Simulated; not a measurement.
An input meant for cis-PtH2(PF3)2 (P₂PtH₂F₆) (charge 0, singlet).

```yaml
crystal:
  periodic: [false, false, false]
  atoms:
    - {symbol: F, position_ang: [-3.922262, 3.290450, 2.792455]}
    - {symbol: F, position_ang: [-4.873416, -0.392618, 0.223869]}
    - {symbol: F, position_ang: [-4.181493, 3.674495, -1.784911]}
    - {symbol: F, position_ang: [-0.376965, -4.870479, -0.304880]}
    - {symbol: F, position_ang: [3.656261, -4.199967, 1.777479]}
    - {symbol: F, position_ang: [3.342863, -3.871645, -2.800761]}
    - {symbol: P, position_ang: [-2.901048, 1.907632, 0.306473]}
    - {symbol: P, position_ang: [1.919076, -2.891619, -0.321336]}
    - {symbol: Pt, position_ang: [1.324951, 1.328164, 0.020206]}
    - {symbol: H, position_ang: [4.354652, 1.669629, -0.128519]}
    - {symbol: H, position_ang: [1.657362, 4.355938, 0.219924]}
basis:
  gaussian: {orbitals: def2-mTZVPP}
hamiltonian: {xc: {name: SPW92}}
scf: {lower_state_search: off}
```

```sh
$ dft run in.yaml --threads 4 --pin off --events-out ev --progress --plain --max-ram 4787MiB
```

It prints (some lines left out):

```
Functional definition: SPW92
1871 factors; their error is unknown
mean field evaluation 1: about -37883.1397 eV, gradient 1.5e2 eV
mean field evaluation 2: about -34676.0799 eV, gradient 8.1e2 eV
mean field evaluation 4: about -36438.3683 eV, gradient 3.7e2 eV
mean field evaluation 8: about -37955.8489 eV, gradient 2.1e0 eV
mean field evaluation 16: about -37956.0051 eV, gradient 1.1e-2 eV
mean field -37956.00511138 eV, -1394.8574603387 hartree, gradient 2.9e-6 eV, S^2 0.000000; 0 other end points of the search recorded, 0 dependent functions left out
reference -37956.00516216 eV, -1394.8574622051 hartree; 52, 52 occupied and 192, 192 virtual orbitals, 1871 factors
Total energy: -37956.00516216 eV, -1394.8574622051 hartree
Checks for a lower state left out: stability, starts, cluster_reference, orbital_swaps, neighbouring_geometries, increment
```

(1) Something in this input is off. What?

## Answers

(1) The coordinates are in bohr but typed as ångström. Self-consistency was reached. The result belongs to that input, not to the species as meant.

Time and hardware: the calculation behind this (11 atoms in its input) took 1.6 s of wall time on 4 threads of Intel Xeon Platinum 8488C. The host was shared, and the program was a development build.
